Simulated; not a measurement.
All-electron atom: Ge0.75+ in [Ar] 3d10 4s2 4p(up 1.25, down 0) (fractional occupations, a model configuration). All-electron calculation, non-relativistic Kohn-Sham, BLYP, spin-polarised, spherical densities, point nucleus. Program: a radial shooting solver on a logarithmic mesh with Libxc functionals.

Radial electron density D(r) = 4 pi r^2 rho(r):

| r (bohr) | D(r) (e/bohr) | spin D(r) |
|---|---|---|
| 0.00359 | 2.896 | -0.0000301 |
| 0.00475 | 4.707 | -0.0000470 |
| 0.006235 | 7.375 | -0.0000683 |
| 0.008184 | 11.22 | -0.0000886 |
| 0.01083 | 16.59 | -0.0000864 |
| 0.01421 | 23.05 | -7.37e-07 |
| 0.01866 | 30.00 | 0.000314 |
| 0.02468 | 36.05 | 0.00122 |
| 0.0324 | 38.84 | 0.00327 |
| 0.04287 | 37.37 | 0.00759 |
| 0.05627 | 33.37 | 0.0148 |
| 0.07386 | 31.59 | 0.0245 |
| 0.09772 | 36.15 | 0.0325 |
| 0.1283 | 43.62 | 0.0295 |
| 0.1684 | 44.42 | 0.0110 |
| 0.2228 | 34.17 | -0.00840 |
| 0.2924 | 24.03 | 0.00516 |
| 0.3869 | 24.55 | 0.0530 |
| 0.5078 | 28.65 | 0.0674 |
| 0.6666 | 24.34 | 0.0157 |
| 0.882 | 13.73 | -0.00270 |
| 1.158 | 6.110 | 0.136 |
| 1.532 | 3.021 | 0.396 |
| 2.011 | 1.973 | 0.562 |
| 2.639 | 1.139 | 0.484 |
| 3.492 | 0.4385 | 0.250 |
| 4.583 | 0.1068 | 0.0768 |
| 6.016 | 0.01456 | 0.0125 |
| 7.96 | 0.0008803 | 0.000835 |

D(r) has 3 maxima, at r = 0.0340, 0.151, 0.520 bohr, and minima at 0.0710, 0.330 bohr, inside which lie 2.10, 11.01 electrons.

Timing: the calculation behind this took 0.12 s on one thread (processor not recorded).
